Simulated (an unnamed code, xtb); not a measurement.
# Ranking isomers of CH4BISi

9 gas-phase structures of CH4BISi, found in a search over its isomers (lower ones may exist). Each was relaxed with GFN2-xTB; where two conformers were screened, the lower at r2SCAN-D4/def2-SVP is listed:

A. `[SiH3]C=BI`, a singlet
B. `[SiH2]=CBI`, a singlet
C. `CB[Si]I`, a singlet
D. `C=[BH-][SiH+]I`, a singlet
E. `B/C=[SiH]\I`, a singlet
F. `B=C[SiH2]I`, a singlet
G. `BC[Si]I`, a singlet
H. `B/C=[SiH]/I`, a singlet
I. `C=B[SiH2]I`, a singlet

**Question.** Estimate their order in r2SCAN-D4/def2-SVP energy at these geometries, lowest first.

**Answer.** Calculated order at r2SCAN-D4/def2-SVP: F (0.0), G (1.4), B (3.8), H (8.0), E (11.0), A (22.7), I (36.5), C (40.4), D (50.9) kJ/mol. Less than 1 kcal/mol parts F and G; G and B; B and H; H and E; I and C, so the order within those pairs means little.

Energies above the lowest of each column, in kJ/mol; the last columns are at B3LYP-D3(BJ)/def2-SVP geometries and were run for some of them only (a dash: not run or not comparable):

```tsv
structure	GFN2-xTB	HF/STO-3G	r2SCAN-D4/def2-SVP	B3LYP-D3(BJ)/def2-SVP	CCSD(T)/def2-SVP + ΔMP2/def2-TZVPP
F	18.3	86.3	0.0	7.4	0.0
G	6.5	0.0	1.4	0.0	1.0
B	0.0	131.4	3.8	8.8	8.0
H	11.3	127.3	8.0	3.9	1.2
E	13.5	129.9	11.0	–	–
A	44.4	101.6	22.7	–	–
I	53.5	125.5	36.5	–	–
C	48.6	55.0	40.4	–	–
D	37.9	220.4	50.9	–	–
```

CCSD(T)/def2-SVP + ΔMP2/def2-TZVPP puts F lowest of those it was run on, with G and H within 1 kcal/mol; GFN2-xTB picks B. CCSD(T)/def2-SVP + ΔMP2/def2-TZVPP orders those it was run on as F (0.0), G (1.0), H (1.2), B (8.0) kJ/mol. Less than 1 kcal/mol parts F and G; G and H, so the order within those pairs means little. Flexible structures stand in one conformer each, not always the lowest. Frequencies (B3LYP-D3(BJ)/def2-SVP) were run for B, F, G, H alone. The ΔMP2 step shifts differences by up to 14.3 kJ/mol, which makes them less sure. Atoms past krypton carry core potentials in the def2 sets, without spin–orbit terms. ΔMP2 is the change of the MP2 energy from the smaller to the larger basis.

Over these structures GFN2-xTB departs from r2SCAN-D4/def2-SVP by 8.6 kJ/mol on average once a common shift is removed. The r2SCAN-D4/def2-SVP energy: about 4.8 s on a shared host (unnamed code).

Hardware for the timed runs behind this: one thread of Intel Xeon at 2.5 GHz (Skylake/Cascade Lake). The machines were shared with other jobs. The unnamed code was a development build.
